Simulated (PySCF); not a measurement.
Field gradients from PBE0/pcSseg-1 densities (PySCF, non-relativistic) at GFN2-xTB geometries, isolated species, one conformer each; χzz is the principal value of largest magnitude, with Q(14N) = 0.02044 b, Q(33S) = −0.0678 b. Where η is near 1, a small change in the tensor can flip the sign of χzz. GFN2-xTB bond lengths can be off by several hundredths of an ångström, more for odd bonds, and the gradients follow them. With so small a basis the couplings can be 20 % off.

Question: Rank these 14N sites by the size of the quadrupole coupling, smallest first.
A. The N-oxide nitrogen of `CC(C)c1cc[n+]([O-])cc1`
B. The secondary amine nitrogen of `CC(=S)C1=CCNC1`
C. The imine nitrogen of `[H]/N=C\[C@H]1CCC(=S)C1`
D. The nitrile nitrogen of `N#CC[SiH2]C[SiH2]S[SiH3]`
E. N6 (pyridine-type nitrogen) in `[CH3:1][S:2][c:3]1[cH:4][n:5][n:6][n:7]1[CH:8]([CH3:9])[CH3:10]`
F. N5 (silicon-bound nitrogen) in `[CH3:1][CH2:2][S:3][Si@H:4]([NH2:5])[SiH2:6][SiH2:7][C:8]#[N:9]`

Answer: A (0.833 MHz), F (4.117 MHz), D (4.461 MHz), E (4.748 MHz), C (5.107 MHz), B (6.059 MHz).

These 33S couplings (χzz in MHz, η) are listed in rising order: (-34.54, 0.53); (25.93, 0.67); (35.99, 0.93); (45.34, 0.19); (47.41, 0.18). Assign them to: the ring sulfur of `CCCc1ccns1`; the sulfur bonded to 2 Si of `N#CC[SiH2]C[SiH2]S[SiH3]`; the thiocarbonyl sulfur of `CC(=S)C1=CCNC1`; the sulfur bonded to C and Si of `CS[Si@@H](N)C[SiH2][SiH2]C#N`; the thiocarbonyl sulfur of `[H]/N=C\[C@H]1CCC(=S)C1`.

-34.54 MHz, η 0.53: the ring sulfur of `CCCc1ccns1`; 25.93 MHz, η 0.67: the sulfur bonded to 2 Si of `N#CC[SiH2]C[SiH2]S[SiH3]`; 35.99 MHz, η 0.93: the sulfur bonded to C and Si of `CS[Si@@H](N)C[SiH2][SiH2]C#N`; 45.34 MHz, η 0.19: the thiocarbonyl sulfur of `[H]/N=C\[C@H]1CCC(=S)C1`; 47.41 MHz, η 0.18: the thiocarbonyl sulfur of `CC(=S)C1=CCNC1`.

All sites together:

| nucleus | site | Vzz (au) | η | χzz (MHz) |
| --- | --- | --- | --- | --- |
| 14N | the N-oxide nitrogen of CC(C)c1cc[n+]([O-])cc1 | 0.173 | 0.93 | 0.833 |
| 14N | the nitrile nitrogen of N#CC[SiH2]C[SiH2]S[SiH3] | -0.929 | 0.10 | -4.461 |
| 14N | the imine nitrogen of [H]/N=C\[C@H]1CCC(=S)C1 | -1.063 | 0.39 | -5.107 |
| 14N | N6 (pyridine-type nitrogen) in [CH3:1][S:2][c:3]1[cH:4][n:5][n:6][n:7]1[CH:8]([CH3:9])[CH3:10] | -0.989 | 0.77 | -4.748 |
| 14N | N5 (silicon-bound nitrogen) in [CH3:1][CH2:2][S:3][Si@H:4]([NH2:5])[SiH2:6][SiH2:7][C:8]#[N:9] | -0.857 | 0.27 | -4.117 |
| 14N | the secondary amine nitrogen of CC(=S)C1=CCNC1 | -1.262 | 0.16 | -6.059 |
| 33S | the ring sulfur of CCCc1ccns1 | 2.168 | 0.53 | -34.54 |
| 33S | the sulfur bonded to 2 Si of N#CC[SiH2]C[SiH2]S[SiH3] | -1.628 | 0.67 | 25.93 |
| 33S | the thiocarbonyl sulfur of CC(=S)C1=CCNC1 | -2.976 | 0.18 | 47.41 |
| 33S | the sulfur bonded to C and Si of CS[Si@@H](N)C[SiH2][SiH2]C#N | -2.259 | 0.93 | 35.99 |
| 33S | the thiocarbonyl sulfur of [H]/N=C\[C@H]1CCC(=S)C1 | -2.846 | 0.19 | 45.34 |

Cost: 8 timed runs behind this (PBE0/pcSseg-1 NMR shielding; inputs of 17 to 21 atoms) took 23 s to 2.3 min of wall time each (median 64 s), on one thread of various Arm Neoverse and Intel Xeon processors (where recorded). Some hosts were shared, so the times are rough.
